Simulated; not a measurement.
The numbers below are computed, except where a source is named.
Ca+, configuration [Ar] 4s1.

Level of theory: scalar-relativistic Kohn-Sham, PBEsol, spin-polarised, spherical densities, point nucleus; open shells are filled with parallel spins first (a radial shooting solver on a logarithmic mesh with Libxc functionals).

Energy parts (Ry):
total: -1358.49244
kinetic: 1367.55935
electron-nucleus: -3218.96410
Hartree: 562.82707
exchange-correlation: -69.91477

Orbitals (lengths in bohr, moments of r in powers of bohr):
1s up: occ. 1; eigenvalue (Ry) -290.3962; <r> 0.07691; <1/r> 19.72
1s down: occ. 1; eigenvalue (Ry) -290.3939; <r> 0.07691; <1/r> 19.72
2s up: occ. 1; eigenvalue (Ry) -30.92262; <r> 0.3647; <1/r> 4.042
2s down: occ. 1; eigenvalue (Ry) -30.92022; <r> 0.3647; <1/r> 4.042
2p up: occ. 3; eigenvalue (Ry) -25.09488; <r> 0.3280; <1/r> 3.947
2p down: occ. 3; eigenvalue (Ry) -25.09260; <r> 0.3280; <1/r> 3.947
3s up: occ. 1; eigenvalue (Ry) -3.95866; <r> 1.156; <1/r> 1.210
3s down: occ. 1; eigenvalue (Ry) -3.95105; <r> 1.155; <1/r> 1.211
3p up: occ. 3; eigenvalue (Ry) -2.56066; <r> 1.270; <1/r> 1.078
3p down: occ. 3; eigenvalue (Ry) -2.55039; <r> 1.265; <1/r> 1.081
4s up: occ. 1; eigenvalue (Ry) -0.68794; <r> 3.565; <1/r> 0.3636

The highest occupied level is 4s up at -9.360 eV. The density falls to 0.001 e/bohr^3 at r = 4.30 bohr. Summed over all electrons, <r^2> = 29.95 bohr^2, which gives a Langevin (diamagnetic) susceptibility term of -23.7 x 10^-6 cm^3/mol. Spin moment in Bohr magnetons: 1. For comparison, the ionisation energy in NIST's Atomic Spectra Database is 11.872 eV (measured). In exact Kohn-Sham theory the highest level is minus the ionisation energy, but local and semilocal functionals leave it too shallow, through self-interaction and a potential that decays too fast; potentials with the right tail come closer.

Cost: the calculation behind this took 0.12 s of wall time on one thread (processor not recorded).
